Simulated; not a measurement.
Geometry optimisation, RKS PBE0-D4/STO-3G.

input.yaml

```yaml
crystal:
  periodic: [false, false, false]
  atoms:
    - { symbol: C, position_ang: [1.4764, -1.8455, -1.0626] }
    - { symbol: C, position_ang: [1.4028, -0.2831, -1.1687] }
    - { symbol: C, position_ang: [0.882, 0.4085, 0.0973] }
    - { symbol: Si, position_ang: [-0.8387, 0.3098, 0.5131] }
    - { symbol: C, position_ang: [-1.3078, 1.1591, 2.0841] }
    - { symbol: "N", position_ang: [-1.8476, 0.9507, -0.7595] }
    - { symbol: H, position_ang: [0.4473, -2.2117, -0.9675] }
    - { symbol: H, position_ang: [1.9077, -2.208, -1.9887] }
    - { symbol: H, position_ang: [2.0316, -2.1162, -0.179] }
    - { symbol: H, position_ang: [2.4333, 0.06, -1.3423] }
    - { symbol: H, position_ang: [0.7938, 0.0245, -2.0106] }
    - { symbol: H, position_ang: [1.1822, 1.481, 0.0514] }
    - { symbol: H, position_ang: [1.4356, 0.0502, 0.9505] }
    - { symbol: H, position_ang: [-1.3498, -1.105, 0.625] }
    - { symbol: H, position_ang: [-2.05644, 1.95676, 1.88119] }
    - { symbol: H, position_ang: [-0.49366, 1.63946, 2.63947] }
    - { symbol: H, position_ang: [-1.78143, 0.43502, 2.81186] }
    - { symbol: H, position_ang: [-1.693, 0.4146, -1.591] }
    - { symbol: H, position_ang: [-2.8333, 0.8081, -0.5411] }
basis:
  gaussian: { orbitals: STO-3G }
hamiltonian:
  xc: pbe0
  dispersion: d4
relax:
  f_tol: 0.015
  max_steps: 40
```

Launched with:

```bash
$ dft run input.yaml --threads 1 --pin off --max-ram 2048MiB --backend cpu --events-out ev --progress --plain --runs-dir out
```

Q: Where does it end, and by what steps?

A: The forces met the threshold. The force dipped under the threshold on the way, but the program's further checks kept it going. Limits of this set-up: minimal basis. After 19 steps the energy has fallen by 0.604 eV; H17 moved furthest, 1.04 Å.

```json
{"step": "0", "energy less start (eV)": "0.0000", "largest force component (eV/Å)": "3.575", "accepted": "yes"}
{"step": "1", "energy less start (eV)": "-0.5069", "largest force component (eV/Å)": "1.033", "accepted": "yes"}
{"step": "2", "energy less start (eV)": "-0.5544", "largest force component (eV/Å)": "0.157", "accepted": "yes"}
{"step": "3", "energy less start (eV)": "-0.5575", "largest force component (eV/Å)": "0.056", "accepted": "yes"}
{"step": "4", "energy less start (eV)": "-0.5590", "largest force component (eV/Å)": "0.049", "accepted": "yes"}
{"step": "5", "energy less start (eV)": "-0.5599", "largest force component (eV/Å)": "0.262", "accepted": "yes"}
{"step": "6", "energy less start (eV)": "-0.5656", "largest force component (eV/Å)": "0.107", "accepted": "yes"}
{"step": "7", "energy less start (eV)": "-0.5753", "largest force component (eV/Å)": "0.104", "accepted": "yes"}
{"step": "8", "energy less start (eV)": "-0.5794", "largest force component (eV/Å)": "0.267", "accepted": "yes"}
{"step": "9", "energy less start (eV)": "-0.5847", "largest force component (eV/Å)": "0.238", "accepted": "yes"}
{"step": "10", "energy less start (eV)": "-0.5938", "largest force component (eV/Å)": "0.081", "accepted": "yes"}
{"step": "11", "energy less start (eV)": "-0.6000", "largest force component (eV/Å)": "0.178", "accepted": "yes"}
{"step": "12", "energy less start (eV)": "-0.5978", "largest force component (eV/Å)": "0.376", "accepted": "no"}
{"step": "13", "energy less start (eV)": "-0.5980", "largest force component (eV/Å)": "0.202", "accepted": "no"}
{"step": "14", "energy less start (eV)": "-0.6022", "largest force component (eV/Å)": "0.059", "accepted": "yes"}
{"step": "15", "energy less start (eV)": "-0.6034", "largest force component (eV/Å)": "0.011", "accepted": "yes"}
{"step": "16", "energy less start (eV)": "-0.6026", "largest force component (eV/Å)": "0.197", "accepted": "no"}
{"step": "17", "energy less start (eV)": "-0.6040", "largest force component (eV/Å)": "0.021", "accepted": "yes"}
{"step": "18", "energy less start (eV)": "-0.6041", "largest force component (eV/Å)": "0.035", "accepted": "yes"}
{"step": "19", "energy less start (eV)": "-0.6041", "largest force component (eV/Å)": "0.012", "accepted": "yes"}
```

```xyz
19
Properties=species:S:1:pos:R:3
C 1.301 -1.682 -1.223
C 1.425 -0.144 -1.140
C 0.985 0.439 0.226
Si -0.820 0.151 0.655
C -1.361 1.276 2.043
N -1.798 0.548 -0.774
H 0.257 -2.004 -1.114
H 1.669 -2.047 -2.190
H 1.888 -2.161 -0.429
H 2.474 0.132 -1.330
H 0.827 0.312 -1.944
H 1.179 1.520 0.215
H 1.618 0.015 1.016
H -0.991 -1.225 1.091
H -1.263 2.327 1.758
H -0.753 1.114 2.939
H -2.406 1.101 2.316
H -1.628 -0.163 -1.524
H -2.812 0.420 -0.546
```

Run time: 100 s on 1 thread of Arm Neoverse V1, with other jobs on the host, peak memory 0.14 GiB.
